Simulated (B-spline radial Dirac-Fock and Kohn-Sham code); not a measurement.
## Relativistic shifts of the levels of Md⁹⁺

System: the Md⁹⁺ ion in the configuration [Rn] 5f6.

Both columns are ΔSCF binding energies of the configuration average from a radial finite-basis atomic code: non-relativistic Hartree-Fock with a point nucleus, and Dirac-Fock with a finite nucleus and the Coulomb interaction alone, averaged over the two j levels with weights 2j+1.

```
shell  Hartree-Fock (eV)  Dirac-Fock (eV)  shift (eV)  shift (%)
   1s           122780.1         146723.4   +23943.30     +19.50
   2s            21994.1          28725.1    +6730.97     +30.60
   2p            21323.7          23664.4    +2340.66     +10.98
   3s             5902.9           7659.5    +1756.56     +29.76
   3p             5569.4           6246.4     +676.96     +12.15
   3d             4952.7           4917.4      -35.28      -0.71
   4s             1721.3           2217.1     +495.80     +28.80
   4p             1561.0           1744.4     +183.43     +11.75
   4d             1262.7           1247.0      -15.70      -1.24
   4f              844.9            784.7      -60.23      -7.13
   5s              520.1            651.2     +131.12     +25.21
   5p              451.0            493.3      +42.27      +9.37
   5d              325.8            316.2       -9.65      -2.96
   5f              178.1            162.6      -15.49      -8.70
   6s              181.4            213.7      +32.29     +17.79
   6p              154.3            163.3       +8.94      +5.80
```

Relativity binds 1s, 2s, 2p, 3s, 3p, 4s, 4p, 5s, 5p, 6s, 6p more strongly, among those listed most of all 2s in relative terms, and 3d, 4d, 4f, 5d, 5f more weakly, because the contracted s and p shells screen the nucleus better.

Values without a named source are computed, but for edge energies of neutral atoms, which are taken from tables.
